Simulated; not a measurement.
Question: The mean radii <r> (bohr) of the occupied orbitals of an atom or ion are listed with their occupations. Calculated with a radial shooting solver on a logarithmic mesh with Libxc functionals: Dirac Kohn-Sham, PBE, spin-unpolarised, spherical densities, point nucleus.

orbital  occ.      <r>
1s1/2       2  0.01237
2s1/2       2  0.05106
2p1/2       2  0.04099
2p3/2       4  0.05209
3s1/2       2   0.1334
3p1/2       2   0.1249
3p3/2       4   0.1448
3d3/2       4   0.1244
3d5/2       6   0.1301
4s1/2       2   0.2883
4p1/2       2   0.2858
4p3/2       4   0.3240
4d3/2       4   0.3182
4d5/2       6   0.3293
4f5/2       6   0.3131
4f7/2       8   0.3184
5s1/2       2   0.5889
5p1/2       2   0.6080
5p3/2       4   0.6875
5d3/2       4   0.7528
5d5/2       6   0.7795
6s1/2       2    1.263
6p1/2       2    1.385
6p3/2       4    1.602
5f5/2       6    1.051
5f7/2       1    1.075
6d3/2       1    2.127
7s1/2       1    2.866

Name the element and its charge. Open shells, if any, fill j = l - 1/2 first.

Answer: Z = 98, californium, charge +3: Cf3+ in [Rn] 5f7 6d1 7s1. The 1s radius gives Z: for a bare nucleus <r> = (2 gamma + 1)/(2Z) with gamma = sqrt(1 - (Z/c)^2), 0.01223 bohr for Z = 98, and screening makes it slightly larger (0.01237 here). The occupations add up to 95, and the charge is Z minus that.

Run time: the run behind this took 0.26 s (wall time) on one thread (processor not recorded).
